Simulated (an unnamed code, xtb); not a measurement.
Reaction R1 → P1 + P2, each structure at its B3LYP-D3(BJ)/def2-SVP stationary point, reached from a drawn start (curvature not checked).
R1: C4H12Si (SMILES C[Si](C)(C)C), charge 0, multiplicity 1.
P1, C3H8Si (SMILES C=[Si](C)C) (charge 0, multiplicity 1):
```xyz
12

Si    -0.133    -0.228     0.025
C      1.742    -0.130     0.052
H      2.094     0.513     0.875
H      2.178    -1.132     0.183
H      2.130     0.297    -0.888
C     -0.982     1.432    -0.193
H     -0.679     1.911    -1.139
H     -2.075     1.307    -0.202
H     -0.718     2.124     0.624
C     -0.990    -1.697     0.184
H     -0.483    -2.658     0.311
H     -2.083    -1.740     0.167
```
P2, CH4 (SMILES C) (charge 0, multiplicity 1):
```csv
atom,x (Å),y (Å),z (Å)
C,0.0000,0.0000,0.0000
H,-0.7180,-0.2866,-0.7814
H,0.1170,1.0930,0.0070
H,-0.3708,-0.3352,0.9791
H,0.9718,-0.4712,-0.2047
```

P less R. No zero-point or thermal terms.

Cores are frozen in the correlated methods.

Programs: unnamed code (Gaussian orbitals); xtb for the GFN methods. Each number belongs to the level named beside it.

The comparison value is 51.60 kcal/mol (CCSD(T)/cc-pV(T+d)Z). It is a level with limits of its own, not the exact answer.

Q: Order these levels by how close they come to the comparison value for the reaction energy, closest first: PBE/def2-TZVPP, GFN2-xTB, HF/cc-pV(Q+d)Z, r2SCAN/def2-TZVPP, GFN1-xTB. Give each level's value less the comparison value.

A: r2SCAN/def2-TZVPP (-0.09 kcal/mol), HF/cc-pV(Q+d)Z (-0.59 kcal/mol), PBE/def2-TZVPP (-4.15 kcal/mol), GFN1-xTB (-5.69 kcal/mol), GFN2-xTB (-11.14 kcal/mol)

The unnamed code is a program for electronic structure.
